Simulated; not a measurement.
`NC(F)[SiH3]` + `OB(O)O[SiH3]` → `OB(O[SiH3])O[SiH3]` + `NCF`  (ligand exchange at the Si–C bond)

Program: an electronic-structure code. Geometries: PBE0-D4/def2-TZVP. ΔE: electronic, gas phase. CCSD(T)/CBS is the MP2 limit (def2-TZVPP, def2-QZVPP) plus CCSD(T) − MP2 in def2-TZVPP, frozen cores. DFT in def2-TZVPP. B3LYP here is the variant with VWN-RPA as its local correlation; programs differ in this. Each species was taken in one conformer, which may not be the lowest.

```csv
level,ΔE (kcal/mol)
PBE-D4,-21.0
r2SCAN-D4,-23.8
B3LYP,-24.2
SCS-MP2/def2-TZVPP,-26.0
```

**Question.** What does CCSD(T)/CBS give? (Best estimate.)

**Answer.** The calculation gave: -24.7 kcal/mol. The listed levels differ from it by 3.7, 0.9, 0.5, -1.3 kcal/mol.

Largest T1 diagnostic among the species: 0.012.

In def2-TZVPP, CCSD(T) changes the Hartree–Fock value by +4.9 kcal/mol (the triples alone add +0.7 kcal/mol) and MP2 changes it by +4.2 kcal/mol. From PBE to PBE0 (25 % exact exchange), in def2-TZVPP and without D4, ΔE moves by −2.0 kcal/mol.

CCSD(T)/CBS has its own doubt, a few kJ/mol and more with outer-core shells, so smaller differences from it don't rank the levels.

Wall times of runs on species here: PBE0-D4/def2-TZVP vibrational analysis (3 runs), 32 s to 2.5 min each. They ran on 2 to 4 threads of Arm Neoverse V1 or Arm Neoverse V2. Shared hosts; development build.
